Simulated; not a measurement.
Au(CO)(OMe) (C₂H₃AuO₂). Total charge 0; singlet. Geometry r2SCAN-D4/def2-SVP, basis def2-TZVP.

```tsv
run	HOMO (eV)	LUMO (eV)
A	-9.51	0.13
B	-5.96	-2.73
C	-9.22	0.03
D	-6.79	-2.30
E	-6.98	-2.05
F	-6.59	-2.42
```

In the def2 sets Au takes a core potential; there is no spin–orbit coupling. LC-ωPBE has ω = 0.4 bohr⁻¹. B3LYP takes the VWN-RPA correlation. HSE06 is defined as in plane-wave codes, on full-range PBE exchange.

Q: The runs used B3LYP, HSE06, LC-ωPBE, PBE0, r2SCAN, ωB97X-V. Estimate which is which.

A: A LC-ωPBE (range-separated); B r2SCAN (0 % exact exchange); C ωB97X-V (range-separated); D B3LYP (20 % exact exchange); E PBE0 (25 % exact exchange); F HSE06 (range-separated). Exact exchange lowers occupied and raises empty levels; among semilocal functionals meta-GGAs tend to open the gap a little, and such runs are hard to tell apart. The gap grows from 3.24 eV (r2SCAN) to 9.64 eV (LC-ωPBE).

Timing: 6 timed runs behind this (inputs of 8 atoms) needed 1.9 to 6 s of wall time each (median 2.1 s), on 4 threads of Arm Neoverse V1. The hosts were shared with other jobs. The program was a development build.
